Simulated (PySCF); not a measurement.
**Electron correlation in Ne²⁺ (neon, charge +2)**

[He] 2s2 2p4, high-spin 3P determinant. All numbers are calculated (PySCF 2.14, no relativity, point nucleus, in aug-pcseg-3 (6s5p5d3f2g, 85 functions)). Frozen: 1s2; 6 electrons correlated.

```
  level  correlation energy (mhartree)
   CCSD                        -165.49
    (T)                          -1.68
CCSD(T)                        -167.17
```

Diagnostics: T1 = 0.0028, D1 = 0.0061, largest double amplitude 0.019.

Cost of the coupled-cluster step: about 24 core-seconds, for 6 correlated electrons.
